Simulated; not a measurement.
Geometry optimisation, DFT LDA, scalar-relativistic, plane waves, PAW.

input.yaml

```yaml
crystal:
  lattice:
    - [5.048742, 0.0, 0.0]
    - [2.524371, 4.372339, 0.0]
    - [0.0, 0.0, 16.486426]
  atoms:
    - { symbol: H, position: [0.1666667, 0.1666667, 0.060656] }
    - { symbol: H, position: [0.6666667, 0.1666667, 0.060656] }
    - { symbol: H, position: [0.1666667, 0.6666667, 0.060656] }
    - { symbol: H, position: [0.6666667, 0.6666667, 0.060656] }
    - { symbol: C, position: [0.1666667, 0.1666667, 0.1273775] }
    - { symbol: C, position: [0.6666667, 0.1666667, 0.1273775] }
    - { symbol: C, position: [0.1666667, 0.6666667, 0.1273775] }
    - { symbol: C, position: [0.6666667, 0.6666667, 0.1273775] }
    - { symbol: C, position: [-0.1666667, 0.3333333, 0.1586326] }
    - { symbol: C, position: [0.3333333, 0.3333333, 0.1586326] }
    - { symbol: C, position: [-0.1666667, 0.8333333, 0.1586326] }
    - { symbol: C, position: [0.3333333, 0.8333333, 0.1586326] }
    - { symbol: C, position: [-0.1666667, 0.3333333, 0.252398] }
    - { symbol: C, position: [0.3333333, 0.3333333, 0.252398] }
    - { symbol: C, position: [-0.1666667, 0.8333333, 0.252398] }
    - { symbol: C, position: [0.3333333, 0.8333333, 0.252398] }
    - { symbol: C, position: [0.0, 0.0, 0.2836531] }
    - { symbol: C, position: [0.5, 0.0, 0.2836531] }
    - { symbol: C, position: [0.0, 0.5, 0.2836531] }
    - { symbol: C, position: [0.5, 0.5, 0.2836531] }
    - { symbol: Cl, position: [0.5, 0.0, 0.3934404] }
    - { symbol: Cl, position: [0.0, 0.5, 0.3934404] }
    - { symbol: Cl, position: [0.5, 0.5, 0.3934404] }
    - { symbol: C, position: [0.3360786, 0.3257324, 0.4619816] }
    - { symbol: H, position: [0.1453305, 0.3013904, 0.4838178] }
    - { symbol: H, position: [0.5518254, 0.1355588, 0.4838178] }
    - { symbol: H, position: [0.3129318, 0.5404843, 0.4838178] }
basis:
  ecutwfc: 420.0
kpoints:
  mp_grid: { grid: [3, 3, 1] }
hamiltonian:
  xc: lda
  pseudopotentials: { kind: paw, paw: { folder: soft_1 } }
scf:
  occupations: { method: gaussian, width: 0.05 }
  lower_state_search: "off"
relax:
  f_tol: 0.03
  max_steps: 60
  adjacent_minimum: "off"
  constraints: [{ sites: [0, 1, 2, 3, 4, 5, 6, 7, 8, 9, 10, 11] }]
output:
  write_density: true
  write_potential: true
  elf: true
  volumetric_format: npy
```

Launched with:

```bash
$ dft run input.yaml --threads 2 --pin off --max-ram 5120MiB --backend cpu --events-out ev --progress --plain --runs-dir out
```

Q: Where does it end, and by what steps?

A: The forces met the threshold. The force dipped under the threshold on the way, but the program's further checks kept it going. Limits of this set-up: coarse k mesh, thin slab, slab without dipole correction, PAW files made for another functional. After 26 steps the energy has fallen by 9.879 eV; H26 moved furthest, 2.57 Å. Parted: C18–Cl21 (1.81 → 4.43 Å), Cl22–C24 (1.85 → 3.17 Å), Cl23–C24 (1.86 → 3.59 Å).

```json
{"step": "0", "energy less start (eV)": "0.0000", "largest force component (eV/Å)": "5.964", "accepted": "yes"}
{"step": "1", "energy less start (eV)": "-2.5546", "largest force component (eV/Å)": "5.113", "accepted": "yes"}
{"step": "2", "energy less start (eV)": "-4.1225", "largest force component (eV/Å)": "4.638", "accepted": "yes"}
{"step": "3", "energy less start (eV)": "-5.0849", "largest force component (eV/Å)": "2.695", "accepted": "yes"}
{"step": "4", "energy less start (eV)": "-5.5528", "largest force component (eV/Å)": "2.297", "accepted": "yes"}
{"step": "5", "energy less start (eV)": "-6.0248", "largest force component (eV/Å)": "1.286", "accepted": "yes"}
{"step": "6", "energy less start (eV)": "-6.4245", "largest force component (eV/Å)": "1.351", "accepted": "yes"}
{"step": "7", "energy less start (eV)": "-6.8296", "largest force component (eV/Å)": "1.943", "accepted": "yes"}
{"step": "8", "energy less start (eV)": "-7.3415", "largest force component (eV/Å)": "2.009", "accepted": "yes"}
{"step": "9", "energy less start (eV)": "-7.8012", "largest force component (eV/Å)": "1.252", "accepted": "yes"}
{"step": "10", "energy less start (eV)": "-8.2970", "largest force component (eV/Å)": "0.815", "accepted": "yes"}
{"step": "11", "energy less start (eV)": "-8.7426", "largest force component (eV/Å)": "0.813", "accepted": "yes"}
{"step": "12", "energy less start (eV)": "-9.1096", "largest force component (eV/Å)": "0.720", "accepted": "yes"}
{"step": "13", "energy less start (eV)": "-9.4204", "largest force component (eV/Å)": "0.660", "accepted": "yes"}
{"step": "14", "energy less start (eV)": "-9.6199", "largest force component (eV/Å)": "0.371", "accepted": "yes"}
{"step": "15", "energy less start (eV)": "-9.7376", "largest force component (eV/Å)": "0.292", "accepted": "yes"}
{"step": "16", "energy less start (eV)": "-9.8171", "largest force component (eV/Å)": "0.413", "accepted": "yes"}
{"step": "17", "energy less start (eV)": "-9.8524", "largest force component (eV/Å)": "0.293", "accepted": "yes"}
{"step": "18", "energy less start (eV)": "-9.8673", "largest force component (eV/Å)": "0.120", "accepted": "yes"}
{"step": "19", "energy less start (eV)": "-9.8723", "largest force component (eV/Å)": "0.060", "accepted": "yes"}
{"step": "20", "energy less start (eV)": "-9.8750", "largest force component (eV/Å)": "0.103", "accepted": "yes"}
{"step": "21", "energy less start (eV)": "-9.8760", "largest force component (eV/Å)": "0.116", "accepted": "yes"}
{"step": "22", "energy less start (eV)": "-9.8774", "largest force component (eV/Å)": "0.084", "accepted": "yes"}
{"step": "23", "energy less start (eV)": "-9.8783", "largest force component (eV/Å)": "0.046", "accepted": "yes"}
{"step": "24", "energy less start (eV)": "-9.8788", "largest force component (eV/Å)": "0.024", "accepted": "yes"}
{"step": "25", "energy less start (eV)": "-9.8789", "largest force component (eV/Å)": "0.016", "accepted": "yes"}
{"step": "26", "energy less start (eV)": "-9.8790", "largest force component (eV/Å)": "0.005", "accepted": "yes"}
```

```xyz
27
Lattice="5.0487 0.0000 0.0000 2.5244 4.3723 0.0000 0.0000 0.0000 16.4864" Properties=species:S:1:pos:R:3
H 1.262 0.729 1.000
H 3.787 0.729 1.000
H 2.524 2.915 1.000
H 5.049 2.915 1.000
C 1.262 0.729 2.100
C 3.787 0.729 2.100
C 2.524 2.915 2.100
C 5.049 2.915 2.100
C 0.000 1.457 2.615
C 2.524 1.457 2.615
C 1.262 3.644 2.615
C 3.787 3.644 2.615
C -0.010 1.421 4.164
C 2.534 1.421 4.163
C 1.262 3.617 4.283
C 3.786 3.644 4.159
C -0.002 -0.032 4.533
C 2.526 -0.032 4.531
C 1.262 2.099 4.675
C 3.786 2.194 4.649
Cl 3.314 -0.424 8.877
Cl 1.268 1.559 6.407
Cl 3.800 2.530 6.412
C 2.369 1.002 9.332
H 1.305 0.795 9.148
H 2.537 1.224 10.392
H 2.703 1.845 8.710
```

Time of the run: 3.3 min on 2 threads of Arm Neoverse V1 (shared host), peak memory 0.71 GiB.
